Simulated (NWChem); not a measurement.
|  | SMILES | formula | geometry optimised at |
|---|---|---|---|
| A | N#C/N=[CH]\[GeH3] | C2H4GeN2 | PBE-D3(BJ)/def2-SVP |
| B | FB1C=CCN1 | C3H5BFN | B3LYP/6-31G* (spherical d) |
| C | C=C(F)Br | C2H2BrF | PBE0/def2-SVP |
| D | [Cl][V](=[NH])([F])[F] | VNHClF2 | PBE0/def2-SVP |

Task: Rank by dipole moment, lowest first, as NWChem gives it at LC-wPBE (HJS exchange hole, range parameter 0.4 per bohr)/6-31G*. Flexible species stand in one conformer each, which need not be the lowest.

Result: C (1.27 D), B (2.46 D), D (2.92 D), A (4.80 D)
